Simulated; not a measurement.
`C[CH2][Mg][CH3]` + `CSCO` → `COCSC` + `C[CH2][MgH]`  (substitution at a C–Mg bond)

Gas-phase electronic energies from the program, PBE0-D4/def2-TZVP geometries. CCSD(T)/CBS adds triple-zeta CCSD(T) − MP2 to the extrapolated MP2 energy (def2 sets, frozen cores). Functionals use def2-TZVPP. B3LYP here is the variant with VWN-RPA as its local correlation; programs differ in this. For Mg outer-core shells are correlated without core-valence functions, which leaves a few kJ/mol of doubt a bond. One conformer a species, not always the lowest.

CCSD(T)/CBS gives +0.80 eV.

Another level gave +0.64 eV. Which?
A. HF/def2-TZVPP
B. LC-ωPBE/def2-TZVPP
C. revPBE/def2-TZVPP
D. B3LYP-D4/def2-TZVPP

D. B3LYP-D4 0.64, LC-ωPBE 0.70, revPBE 0.77, HF/def2-TZVPP 0.56 eV.

Largest T1 diagnostic among the species: 0.011.

Leaving LDA and LC-ωPBE aside and taking each functional with its dispersion term where it has one, the values, not all of them listed here, spread over 0.22 eV, from B97M-V to B2PLYP. LDA lies −0.10 eV from PBE without D4. From BLYP to BHLYP (50 % exact exchange), in def2-TZVPP and without D4, ΔE moves by −0.07 eV.

CCSD(T)/CBS has its own doubt, a few kJ/mol and more with outer-core shells, so smaller differences from it don't rank the levels.

Wall times of runs on species here (9 to 13 atoms): LC-wPBE/def2-TZVPP single point (3 runs), 1.7 to 3 s each on 2 to 4 threads; CCSD(T)/def2-TZVPP single point (4 runs), 1.7 s to 4.4 min each on 2 to 4 threads, plus one NVIDIA H100 GPU for one of the runs. They ran on various AMD EPYC and Arm Neoverse processors. The hosts and some GPUs were shared, and the program was a development build.
